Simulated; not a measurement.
All-electron atom: the calcium ion Ca18+ in [He].

All-electron calculation, scalar-relativistic Kohn-Sham, PBE, spin-unpolarised, spherical densities, point nucleus. Program: a radial shooting solver on a logarithmic mesh with Libxc functionals.

Energy parts (eV):
total: -10598.117
kinetic: 10709.085
electron-nucleus: -21648.744
Hartree: 672.659
exchange-correlation: -331.117

Orbitals (lengths in bohr, moments of r in powers of bohr):
1s: occ. 2; eigenvalue (eV) -5008.230; <r^2> 0.007746

The highest occupied level is 1s at -5008.2 eV. The density falls to 0.001 e/bohr^3 at r = 0.39 bohr.

The run behind this needed 0.02 s of wall time on one thread (processor not recorded).
